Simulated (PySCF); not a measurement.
Ranking problems on computed properties.

Each SMILES stands for a single optimised conformer of the isolated species (atoms past krypton carry core potentials, spin–orbit coupling is left out); the electronic structure was computed with PySCF and density fitting.

Dipoles, sizes and rotational constants follow the conformer. The torsions of the flexible species, by atom-mapped SMILES:
- `[CH3:1]/[CH:2]=[CH:3]\[CH2:4][SiH2:5][SiH2:6][NH:7][CH3:8]`: C2–C3–C4–Si5 -98°, C3–C4–Si5–Si6 64°, C4–Si5–Si6–N7 179°, Si5–Si6–N7–C8 -53°
- `[CH3:1][Si:2]([CH3:3])([Cl:4])[Si:5]([CH3:6])([CH3:7])[Cl:8]`: C1–Si2–Si5–C6 76°
- `[F:1][C:2]([F:3])([F:4])[CH2:5][NH+:6]1[BH2-:7][NH2+:8][BH2-:9]1`: F1–C2–C5–N6 -176°, C2–C5–N6–B7 176°
- `[CH3:1][SiH2:2]/[CH:3]=[CH:4]\[SiH2:5][N:6]([CH3:7])[CH3:8]`: C1–Si2–C3–C4 -99°, C3–C4–Si5–N6 48°, C4–Si5–N6–C7 -144°
- `[CH2:1]=[CH:2][CH2:3][C@@H:4]([CH3:5])[GaH2-:6][NH3+:7]`: C1–C2–C3–C4 -112°, C2–C3–C4–C5 -72°, C3–C4–Ga6–N7 159°
- `[CH3:1][CH2:2]/[CH:3]=[C:4](\[CH3:5])[GaH2-:6][NH3+:7]`: C1–C2–C3–C4 -174°, C3–C4–Ga6–N7 100°
- `[CH3:1][O:2]/[CH:3]=[N:4]\[SiH3:5]`: C1–O2–C3–N4 0°
- `[CH3:1][B:2]([CH3:3])[CH:4]=[C:5]1[CH2:6][CH2:7][CH2:8]1`: C1–B2–C4–C5 -4°
- `[CH2:1]=[CH:2][O:3][SiH2:4][NH2:5]`: C1–C2–O3–Si4 6°, C2–O3–Si4–N5 -67°, H–N5–Si4–O3 80°, H–N5–Si4–O3 -70°

The conformers of `B[C@@H]1CCCC(=C)C1` aren't listed.

Question: Rank by dipole moment, lowest first (CAM-B3LYP/def2-SVPD at PBE0-D3(BJ)/def2-SVP geometries).
A. `FC(F)(F)C[NH+]1[BH2-][NH2+][BH2-]1`
B. `CC/C=[C](\C)[GaH2-][NH3+]`
C. `C[SiH2]/C=C\[SiH2]N(C)C`
D. `C/C=C\C[SiH2][SiH2]NC`
E. `[Si](C)(C)([Si](C)(C)Cl)Cl`
F. `C=CC[C@@H](C)[GaH2-][NH3+]`
G. `N#CC1=CC=CC=C1Cl`

Answer: D (0.82 D), C (1.23 D), A (2.41 D), E (3.45 D), B (4.71 D), F (4.96 D), G (5.31 D).

Question: Rank by smallest rotational constant, highest first (PBE0-D3(BJ)/def2-SVP).
A. `C/C=C\C[SiH2][SiH2]NC`
B. `C1CCC1=CB(C)C`
C. `O(/C=N\[SiH3])C`
D. `Cc1cccc(C)c1C`

Answer: C (1.931 GHz), D (0.991 GHz), B (0.891 GHz), A (0.572 GHz).

Question: By how much do the two ends of that ranking differ?

Answer: By 1.359 GHz, between `CO/C=N\[SiH3]` and `C/C=C\C[SiH2][SiH2]NC`.

Question: Rank by static isotropic polarisability, lowest first (CAM-B3LYP/def2-SVPD at PBE0-D3(BJ)/def2-SVP geometries).
A. `B[C@@H]1CCCC(=C)C1`
B. `C=CO[SiH2]N`
C. `CC/C=[C](\C)[GaH2-][NH3+]`
D. `CO/C=N\[SiH3]`

Answer: B (62.7 au), D (65.5 au), A (96.1 au), C (107.4 au).

Question: Rank by vertical ionisation energy, highest first (ΔSCF CAM-B3LYP/def2-SVPD at PBE0-D3(BJ)/def2-SVP geometries).
A. `C(/OC)=N/[SiH3]`
B. `CB(C)C=C1CCC1`
C. `[NH+]#[C-]->[Mo](<-[C-]#[O+])(<-[C-]#[O+])(<-[C-]#[O+])(<-[C-]#[O+])<-[C-]#[O+]`
D. `FC(F)(F)C[NH+]1[BH2-][NH2+][BH2-]1`

Answer: D (10.46 eV), A (9.35 eV), B (9.13 eV), C (8.04 eV).

Question: Rank by HOMO–LUMO gap, highest first (CAM-B3LYP/def2-SVPD at PBE0-D3(BJ)/def2-SVP geometries).
A. `C(/C[SiH2][SiH2]NC)=C/C`
B. `CO/C=N\[SiH3]`
C. `CC/C=[C](\C)[GaH2-][NH3+]`
D. `C[SiH2]/C=C\[SiH2]N(C)C`

Answer: B (9.55 eV), A (8.72 eV), C (8.06 eV), D (7.80 eV).

Question: By how much do the two ends of that ranking differ?

Answer: By 1.75 eV, between `CO/C=N\[SiH3]` and `C[SiH2]/C=C\[SiH2]N(C)C`.

Question: Rank by electronic spatial extent ⟨r²⟩ about the centre of nuclear charge, lowest first (CAM-B3LYP/def2-SVPD at PBE0-D3(BJ)/def2-SVP geometries).
A. `N#CC1=CC=CC=C1Cl`
B. `CC/C=[C](\C)[GaH2-][NH3+]`
C. `C(=C)O[SiH2]N`
D. `C/C=C\C[SiH2][SiH2]NC`

Answer: C (603 bohr²), A (1305 bohr²), B (1756 bohr²), D (2082 bohr²).

Wall-clock times with 12 to 23 atoms in the input: PBE0-D3(BJ)/def2-SVP geometry optimisation (4 runs), 26 s to 6.8 min each; TDDFT CAM-B3LYP/def2-SVPD (12 runs), 67 s to 17 min each. They ran on one thread of various AMD EPYC, Arm Neoverse and Intel Xeon processors (where recorded). The times give a sense of scale, and aren't a controlled comparison. Some hosts were shared with other jobs.
